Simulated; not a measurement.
Stepwise reaction of `[Br][Zn][Br]` with hydrogen chloride, as a gas-phase model of exchange steps in deposition or etching. ΔE in kJ/mol; ΔG adds harmonic PBE0-D4 terms to CCSD(T)/CBS, at 1 bar.

Calculated with an electronic-structure code (gas phase, PBE0-D4/def2-TZVP geometries, no zero-point term in ΔE). CCSD(T)/CBS adds triple-zeta CCSD(T) − MP2 to the extrapolated MP2 energy (def2 sets, frozen cores). This one scheme is used for every species. Functionals use def2-TZVPP. B3LYP here is the variant with VWN-RPA as its local correlation; programs differ in this. For Br outer-core shells are correlated without core-valence functions, which leaves a few kJ/mol of doubt a bond. Scalar relativity is left out up to krypton.

```
step                                     reaction  PBE-D4  B3LYP-D4  ωB97M-V  CCSD(T)/CBS  ΔG(500 K)
   2  `[Cl][Zn][Br]` + HCl → `[Cl][Zn][Cl]` + HBr    15.9      16.4     16.7         18.0       19.3
```

(1) Give the row of step 1, `[Br][Zn][Br]` + HCl → `[Cl][Zn][Br]` + HBr. (Best estimate.)

(2) By hand: ΔE of the 2 steps together at CCSD(T)/CBS.

Results:

(1) The program gave:
| step | reaction | PBE-D4 | B3LYP-D4 | ωB97M-V | CCSD(T)/CBS | ΔG(500 K) |
| --- | --- | --- | --- | --- | --- | --- |
| 1 | `[Br][Zn][Br]` + HCl → `[Cl][Zn][Br]` + HBr | 16.0 | 16.5 | 16.7 | 18.0 | 13.5 |

(2) (18.0) + (18.0) = 36.0 kJ/mol, or 18.0 kJ/mol a step.

In ΔE the steps differ by no more than 0.0 kJ/mol. All are uphill at CCSD(T)/CBS. ΔG lies between 13.5 and 19.3 kJ/mol a step. PBE-D4 differs from CCSD(T)/CBS by -2.1 to -2.0 kJ/mol a step. Isolated molecules leave out the surface, adducts and barriers. Largest T1 diagnostic: 0.013.

Wall-clock times of runs on species here (2 to 3 atoms): CCSD(T)/def2-TZVPP single point (2 runs), 0.25 to 0.89 s each on 2 threads; PBE0-D4/def2-TZVPP single point (5 runs), 0.2 to 3.3 s each on 2 to 4 threads; wB97M-V/def2-TZVPP single point (5 runs), 0.8 to 10 s each on 2 to 4 threads; PBE0-D4/def2-TZVP vibrational analysis (5 runs), 1.5 to 23 s each on 2 to 4 threads. They ran on AMD EPYC 7R13 or Arm Neoverse V2 (where recorded). Some hosts were shared with other jobs. The program was a development build.
